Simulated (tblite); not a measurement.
C₇H₁₃OPSi.
Structure used (GFN2-xTB), in Å, numbered top down from 1:
```xyz
23
C7H13OPSi angstrom
O     -1.6036   -1.8556    1.0300
P     -0.7025   -0.9235    0.3429
C     -1.5331    0.5110   -0.4073
C     -2.8996    0.2372   -0.9653
C     -2.7588    0.9999    0.3065
C      0.3829   -1.6034   -0.9861
C      1.6077   -0.7546   -0.8737
C      1.7915   -0.0617    0.2485
Si     3.2389    1.0796    0.6091
C      0.7225   -0.2393    1.2897
H     -0.8958    1.2271   -0.9086
H     -3.2042    0.7581   -1.8612
H     -3.2623   -0.7784   -0.8936
H     -3.0285    0.4908    1.2207
H     -2.9640    2.0603    0.3076
H      0.5911   -2.6525   -0.7516
H     -0.0738   -1.5636   -1.9766
H      2.3073   -0.7271   -1.6958
H      4.1582    1.0651   -0.5275
H      2.7116    2.4311    0.8244
H      3.9132    0.6231    1.8261
H      1.0170   -0.9826    2.0372
H      0.4798    0.6861    1.8147
```

All values are computed: GFN2-xTB (tblite) harmonic vibrations without scaling, gas phase. This tight-binding method is rough: wavenumbers can miss measured ones by several per cent, in bad cases by 10 to 20. Modes of hydrogen on silicon can be 10 to 20 % off. One conformer, not necessarily the lowest.

Harmonic wavenumbers (cm⁻¹): 31.1, 41.0, 81.7, 127.7, 159.2, 172.2, 187.2, 229.2, 267.0, 321.9, 364.8, 391.7, 420.9, 510.4, 540.9, 563.0, 633.6, 729.7, 746.0, 755.9, 772.4, 774.5, 784.4, 790.7, 807.2, 833.7, 854.4, 855.7, 964.4, 986.2, 1011.4, 1021.9, 1044.5, 1055.9, 1068.6, 1070.6, 1081.6, 1091.3, 1152.2, 1170.1, 1204.2, 1210.1, 1261.0, 1277.8, 1328.6, 1417.1, 1421.2, 1423.6, 1473.7, 1659.7, 2238.0, 2259.3, 2277.5, 2920.0, 2926.7, 2964.1, 2967.2, 3043.8, 3075.9, 3076.8, 3077.8, 3082.2, 3099.7.

A = 1839, B = 589.0, C = 545.5 MHz; mass 172.047 u (most abundant isotopes); point group C1, symmetry number 1.

Q: Zero-point energy?

A: Half the sum of the wavenumbers: 38576 cm⁻¹ = 110.30 kcal/mol.

Q: Entropy at 298.15 K, 1 bar (ideal gas, RRHO, classical rotation)?

A: Translation 41.36, rotation 30.68, vibration 38.45: S = 110.5 cal/(mol K).

Q: And Cp and H(298.15 K) − H(0)?

A: Cp = 47.99 cal/(mol K), of which vibrations give 40.04 (their classical limit is 63 R = 125.2); H(298.15 K) − H(0) = 8.28 kcal/mol without the zero-point energy, 5.91 from vibrations.

Q: What must be added to the electronic energy to get the Gibbs energy at 298.15 K and 1 bar?

A: ZPE + [H(298.15 K) − H(0)] − T·S = 110.30 + 8.28 − 32.94 = 85.64 kcal/mol.

Q: Blend soft modes into free rotors: weight 1/[1 + (100 cm⁻¹/ν̃)⁴] for the oscillator and the rest for a rotor with moment μB/(μ + B), μ = h/(8π²ν), B = 10⁻⁴⁴ kg m². What vibrational entropy results?

A: 34.63 cal/(mol K) in place of 38.45, which changes −T·S at 298.15 K by +1.14 kcal/mol.

Q: How do the functions run with temperature in this model?

A: 
```
T (K)  S (cal/(mol K))  Cp (cal/(mol K))  H − H(0) (kcal/mol)  G − H(0) (kcal/mol)  ln q(vib)
  150             85.5              27.7                 2.71               -10.11       4.42
  250            102.7              41.1                 6.13               -19.53       7.77
  400            126.5              61.4                13.86               -36.74      12.79
  600            155.4              80.8                28.22               -64.99      19.46
  900            191.8              98.4                55.34              -117.25      28.89
```

q(vib) and H(0) count from the zero-point level.

Q: Which modes carry the vibrational entropy at 298.15 K?

A: 31.1 cm⁻¹: 5.76; 41.0 cm⁻¹: 5.21; 81.7 cm⁻¹: 3.85; 127.7 cm⁻¹: 2.98; 159.2 cm⁻¹: 2.56; 172.2 cm⁻¹: 2.41 cal/(mol K); the other 57 give 15.68 together.

Hindered rotation and anharmonicity are outside this model. Other conformers, if any are populated, would add a mixing term that is left out. The structure is chiral; the term R ln 2 for an equal mix with its mirror image is left out.
